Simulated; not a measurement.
Values are calculated unless marked as measured or tabulated.
Question: The francium ion Fr72+, 15 electrons, occupied as [Ne] 3s2 3p3 (the NIST ground configuration). Code: a radial shooting solver on a logarithmic mesh with Libxc functionals. Model: Dirac Kohn-Sham, BLYP, spin-unpolarised, spherical densities, finite nucleus; open shells fill j = l - 1/2 first; Fermi nuclear charge, rms radius 5.6951 fm.

Spin-orbit splittings of the eigenvalues, e(l+1/2) - e(l-1/2), with zeta = 2 splitting/(2l+1) and mean radii in bohr:

shell  occ.  splitting (eV)  zeta (eV)  <r> j=l-1/2  <r> j=l+1/2
2p        6            2974       1982      0.04956      0.05881
3p        3               ?          ?       0.1390       0.1529

Estimate the 3p splitting.

Answer: 800.5 eV (zeta = 533.7 eV).

The calculation behind this took 0.07 s of wall time on one thread (processor not recorded).
